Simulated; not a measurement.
The numbers below are computed, except where a source is named.
All-electron atom: Ta V in [Xe] 4f14 5d1. Level of theory: scalar-relativistic Kohn-Sham, PBEsol, spin-unpolarised, spherical densities, finite nucleus; Fermi nuclear charge, rms radius 5.3507 fm (a radial shooting solver on a logarithmic mesh with Libxc functionals).

Local quantities along the radius. ELF = 1/(1 + alpha^2) is the electron localisation function; alpha = (tau - tau_W)/tau_unif compares the Pauli kinetic energy density with that of the uniform gas. tau is taken from the large components.

r (bohr)	ELF	alpha
0.001972	0.999	0.02843
0.002296	0.999	0.03059
0.002673	0.999	0.03338
0.003112	0.999	0.03699
0.003622	0.998	0.04174
0.004183	0.998	0.04767
0.00487	0.997	0.05606
0.00567	0.995	0.06763
0.0066	0.993	0.08395
0.007684	0.989	0.1076
0.008945	0.980	0.1427
0.01041	0.963	0.1962
0.01212	0.927	0.2798
0.014	0.861	0.4023
0.0163	0.736	0.5985
0.01898	0.567	0.8742
0.02209	0.415	1.188
0.02572	0.337	1.403
0.02994	0.347	1.372
0.03485	0.439	1.131
0.04057	0.577	0.8558
0.04686	0.687	0.6742
0.05455	0.741	0.5914
0.06351	0.719	0.6250
0.07393	0.610	0.8001
0.08607	0.444	1.119
0.1002	0.346	1.375
0.1166	0.392	1.244
0.1358	0.552	0.9009
0.1568	0.686	0.6764
0.1826	0.724	0.6173
0.2125	0.623	0.7786
0.2474	0.384	1.266
0.288	0.261	1.684
0.3353	0.383	1.269
0.3904	0.609	0.8004
0.4545	0.709	0.6401
0.5249	0.689	0.6725
0.611	0.573	0.8639
0.7113	0.418	1.181
0.8281	0.346	1.375
0.964	0.406	1.209
1.122	0.532	0.9375
1.307	0.604	0.8089
1.521	0.569	0.8695
1.757	0.429	1.153
2.045	0.217	1.901
2.381	0.069	3.661
2.771	0.017	7.618
3.226	0.004	16.08
3.756	0.001	35.04
4.373	0.000	86.02
5.09	0.000	260.8

On this mesh the ELF has minima near r = 0.026, 0.10, 0.29, 0.83 bohr, which separate the shells, and maxima near 0.055 (0.74), 0.18 (0.72), 0.45 (0.71), 1.3 (0.60).

Self-consistent cycle (total energy in hartree, residual of the potential): 1: -15554.76560, 2e+01; 2: -15586.80484, 1e+01; 3: -15594.02681, 2e+00; 4: -15594.06098, 2e+00; 5: -15594.60936, 2e-01; 6: -15594.61853, 7e-02; 7: -15594.61881, 4e-02; 8: -15594.61904, 1e-02; 9: -15594.61907, 3e-04; 10: -15594.61907, 1e-05; 11: -15594.61907, 2e-05; 12: -15594.61907, 2e-06; 13: -15594.61907, 2e-08; 14: -15594.61907, 8e-09.

The calculation behind this took 0.16 s of wall time on one thread of Intel Xeon Platinum 8375C. The host was shared, so the time is rough.
